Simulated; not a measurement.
The numbers below are computed, except where a source is named.
Ca XIX, configuration [He].

Level of theory: Dirac Kohn-Sham, PBE, spin-unpolarised, spherical densities, finite nucleus; Fermi nuclear charge, rms radius 3.4776 fm (a radial shooting solver on a logarithmic mesh with Libxc functionals).

Energy parts (eV):
part                      energy
total                 -10598.089
kinetic                10710.169
electron-nucleus      -21649.815
Hartree                  672.689
exchange-correlation    -331.132

Orbitals (lengths in bohr, moments of r in powers of bohr; r(90%) holds 90 % of the orbital's charge):
| orbital | occ. | eigenvalue (eV) | r(90%) | small-component weight |
|---|---|---|---|---|
| 1s1/2 | 2 | -5008.203 | 0.135 | 5.18e-03 |
| 2s1/2 | 0 | -1180.730 | 0.477 | 1.21e-03 |
| 2p1/2 | 0 | -1154.098 | 0.426 | 1.18e-03 |
| 2p3/2 | 0 | -1148.198 | 0.428 | 1.17e-03 |

The highest occupied level is 1s1/2 at -5008.2 eV. For comparison, the ionisation energy in NIST's Atomic Spectra Database is 5128.9 eV (theoretical). In exact Kohn-Sham theory the highest level is minus the ionisation energy, but local and semilocal functionals leave it too shallow, through self-interaction and a potential that decays too fast; potentials with the right tail come closer. Summed over all electrons, <r^2> = 0.01549 bohr^2, which gives a Langevin (diamagnetic) susceptibility term of -0.0123 x 10^-6 cm^3/mol.

The run behind this took 0.03 s on one thread (processor not recorded).
